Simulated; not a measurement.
Reactions of BFH$_{4}$OSi (`OB(F)[SiH3]`).

Isolated molecules relaxed with PBE0-D4/def2-TZVP; ΔE leaves out vibrations. CBS: MP2 limit from def2 TZ/QZ plus the TZ coupled-cluster correction, frozen cores. This one scheme is used for every species. DFT in def2-TZVPP. def2 core potentials past Kr. For Ge, In, Se outer-core shells are correlated without core-valence functions, which leaves a few kJ/mol of doubt a bond. Scalar relativity is left out up to krypton. Each species was taken in one conformer, which may not be the lowest. Close contacts that the SMILES don't draw, and that count in the energies: S···B 2.15 Å in `BCC(F)S`.

```json
{"reaction": "`OB(F)[SiH3]` + `N[SiH](O)Cl` → `N[SiH](Cl)O[SiH3]` + `OBF`", "CCSD(T)/CBS(def2) (kcal/mol)": "?"}
{"reaction": "`OB(F)[SiH3]` + `CC(O)O[SiH3]` → `CB(F)[SiH3]` + `OC(O)O[SiH3]`", "CCSD(T)/CBS(def2) (kcal/mol)": "33.1"}
{"reaction": "`OB(F)[SiH3]` + `C[SiH2]F` → `C[SiH](F)[SiH3]` + `OBF`", "CCSD(T)/CBS(def2) (kcal/mol)": "?"}
{"reaction": "`OB(F)[SiH3]` + `NB[SeH]` → `[SiH3]NB[SeH]` + `OBF`", "CCSD(T)/CBS(def2) (kcal/mol)": "?"}
{"reaction": "`OB(F)[SiH3]` + `CC1=CO1` → `[SiH3]C1=CO1` + `CB(O)F`", "CCSD(T)/CBS(def2) (kcal/mol)": "-21.0"}
{"reaction": "`OB(F)[SiH3]` + `N#[C][InH2]` → `O[B](F)[InH2]` + `N#C[SiH3]`", "CCSD(T)/CBS(def2) (kcal/mol)": "2.3"}
{"reaction": "`OB(F)[SiH3]` + `[CH3][Al]([OH])[SiH3]` → `[CH3][Al]([SiH3])[O][SiH3]` + `OBF`", "CCSD(T)/CBS(def2) (kcal/mol)": "-32.3"}
{"reaction": "`OB(F)[SiH3]` + dimethylamine → `CN(C)B(O)F` + SiH₄", "CCSD(T)/CBS(def2) (kcal/mol)": "-30.2"}
{"reaction": "`OB(F)[SiH3]` + `BCC(F)S` → `BCB(O)F` + `FC([SiH3])S`", "CCSD(T)/CBS(def2) (kcal/mol)": "-10.8"}
{"reaction": "`OB(F)[SiH3]` + `[SiH3]N[CH2][GeH3]` → `OB([SiH3])N[SiH3]` + `F[CH2][GeH3]`", "CCSD(T)/CBS(def2) (kcal/mol)": "12.5"}
```

Q: Fill in the missing values. (An estimate is asked.)

A: The calculation gave: `OB(F)[SiH3]` + `N[SiH](O)Cl` → `N[SiH](Cl)O[SiH3]` + `OBF`: -31.0 kcal/mol; `OB(F)[SiH3]` + `C[SiH2]F` → `C[SiH](F)[SiH3]` + `OBF`: -4.5 kcal/mol; `OB(F)[SiH3]` + `NB[SeH]` → `[SiH3]NB[SeH]` + `OBF`: -16.8 kcal/mol.

Largest T1 diagnostic: 0.029, for `CC1=CO1`, so its coupled-cluster energy is less sure.

Wall times of runs on species here (5 to 14 atoms): PBE0-D4/def2-TZVPP single point (28 runs), 0.45 to 15 s each on 2 to 4 threads, plus one NVIDIA H100 GPU for 2 of the runs; PBE0-D4/def2-TZVP relaxation (28 runs), 2 s to 3.7 min each on 2 to 4 threads, plus one NVIDIA H100 GPU for 2 of the runs; CCSD(T)/def2-TZVPP single point (28 runs), 1 s to 8.2 min each on 2 to 4 threads, plus one NVIDIA H100 GPU for 3 of the runs; PBE0-D4/def2-TZVP vibrational analysis (23 runs), 9 s to 2.7 min each on 2 to 4 threads, plus one NVIDIA H100 GPU for 2 of the runs. They ran on various AMD EPYC, Arm Neoverse and Intel Xeon processors (where recorded). Some hosts and some GPUs were shared, and the program was a development build.
